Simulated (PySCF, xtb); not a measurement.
Al(H)2(OH)(NH3) (AlH6NO), SMILES N.[AlH2][OH] (of its parts, which are bonded in the computed structure), neutral, multiplicity 1.

xtb 6.7.1 with GFN2-xTB at its own geometry gives an orbital gap of 6.76 eV and a dipole moment of 5.39 D.

Coordinates come from a B3LYP-D3(BJ)/def2-TZVP optimisation. A frequency run showed that this geometry is not a minimum.

Problem. What does PySCF with r2SCAN/def2-TZVPD give? (An estimate is asked for; the answer gives what the named calculation found.)

Solution. gap 5.50 eV (levels -5.97 and -0.47 eV), dipole 4.11 D.
